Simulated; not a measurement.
Relaxation path of [TiCl3(OSiH3)]+ (multiplicity 2). Level of theory: PBE0/def2-TZVP, unrestricted.

```xyz
9

Ti    -0.9041     0.9184     0.7271
Cl    -0.7349     3.1002     0.8634
Cl    -0.4846     0.1857     2.6550
Cl    -2.9996     0.4274     0.4098
O      0.1041     0.1866    -0.4839
Si     1.0533    -0.9343    -0.9490
H      2.1860    -1.0321     0.0060
H      1.4946    -0.6409    -2.2754
H      0.2852    -2.2111    -0.9531
```
Charge +1, spin multiplicity 2.

Energy above the end point at the optimiser's evaluations (trial steps that it rejected included):

```json
[
 {"evaluation": "1", "kcal/mol": "13.59"},
 {"evaluation": "2", "kcal/mol": "5.30"},
 {"evaluation": "4", "kcal/mol": "1.36"},
 {"evaluation": "5", "kcal/mol": "0.86"},
 {"evaluation": "6", "kcal/mol": "0.41"},
 {"evaluation": "7", "kcal/mol": "0.29"},
 {"evaluation": "9", "kcal/mol": "0.21"},
 {"evaluation": "10", "kcal/mol": "0.13"},
 {"evaluation": "11", "kcal/mol": "0.13"},
 {"evaluation": "12", "kcal/mol": "0.11"},
 {"evaluation": "14", "kcal/mol": "0.06"},
 {"evaluation": "15", "kcal/mol": "0.05"},
 {"evaluation": "16", "kcal/mol": "0.04"},
 {"evaluation": "17", "kcal/mol": "0.03"},
 {"evaluation": "19", "kcal/mol": "0.01"},
 {"evaluation": "20", "kcal/mol": "0.01"},
 {"evaluation": "21", "kcal/mol": "0.00"},
 {"evaluation": "22", "kcal/mol": "0.00"},
 {"evaluation": "24", "kcal/mol": "0.00"},
 {"evaluation": "25", "kcal/mol": "0.00"}
]
```

Distances along the way (Å):

```
evaluation  Ti1–Si6
----------  -------
1              3.17
5              3.48
10             3.51
15             3.52
20             3.51
25             3.51
```

Outcome: it keeps its bonds (the non-bonded Ti1–Si6 distance grows from 3.17 to 3.51 Å as the Ti–O–Si link straightens and lengthens), and the centre is tetrahedral; minimum (Cs). No other multiplicity that converged ends lower. <S²> = 0.76.
